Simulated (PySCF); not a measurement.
AlOF, SMILES [O]=[Al][F]. Heavy atoms are numbered as in [Al:1](=[O:2])[F:3].

The structure is a stationary point at B3LYP-D3(BJ)/def2-TZVP.

Computed with PySCF with PBE0/def2-TZVPD.

Mulliken values depend strongly on the basis, most of all with diffuse functions as here. Atomic charges (e), one atom of each kind:

```tsv
atom	Mulliken	meta-Löwdin	IAO
Al1	0.49	?	1.41
O2	-0.28	?	-0.84
F3	-0.20	?	-0.56
```

Problem. Complete the blanks. (Estimate from the structure and the level; the computed values follow.)

Solution. 
- Al1, meta-Löwdin: 1.34
- O2, meta-Löwdin: -0.80
- F3, meta-Löwdin: -0.54
